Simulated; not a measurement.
Computed with an electronic-structure code on PBE0-D4/def2-TZVP structures; ΔE is electronic, products minus reactants. CCSD(T)/CBS is the MP2 limit (def2-TZVPP, def2-QZVPP) plus CCSD(T) − MP2 in def2-TZVPP, frozen cores. For Br outer-core shells are correlated without core-valence functions, which leaves a few kJ/mol of doubt a bond. Scalar relativity is left out up to krypton. One conformer a species, not always the lowest.

`ClB(Cl)Br` + ethanol → `CCOB(Cl)Cl` + HBr  (ligand exchange at a B–Br bond)

```csv
species,CCSD(T)/CBS(def2) energy (Eh)
`ClB(Cl)Br`,-3517.78256
`CCO`,-154.88256
`CCOB(Cl)Cl`,-1098.77390
HBr,-2573.91920
```

Task: Work out ΔE.

Result: ΔE = (-1098.77390) + (-2573.91920) − (-3517.78256) − (-154.88256) = -0.02798 Eh = -73.5 kJ/mol.

Largest T1 diagnostic among the species: 0.011.

In def2-TZVPP, CCSD(T) changes the Hartree–Fock value by +8.5 kJ/mol (the triples alone add +1.4 kJ/mol) and MP2 changes it by +14.2 kJ/mol. At CCSD(T), def2-SVP lies −17.8 kJ/mol from the extrapolated value and def2-TZVPP −3.7 kJ/mol.

Wall-clock times of runs on species here (2 to 11 atoms): PBE0-D4/def2-TZVPP single point (4 runs), 0.5 to 39 s each; PBE0-D4/def2-TZVP vibrational analysis (3 runs), 3.5 to 63 s each. They ran on 2 threads of AMD EPYC 7R13 (where recorded). Some hosts were shared, so the times are rough. The program was a development build.
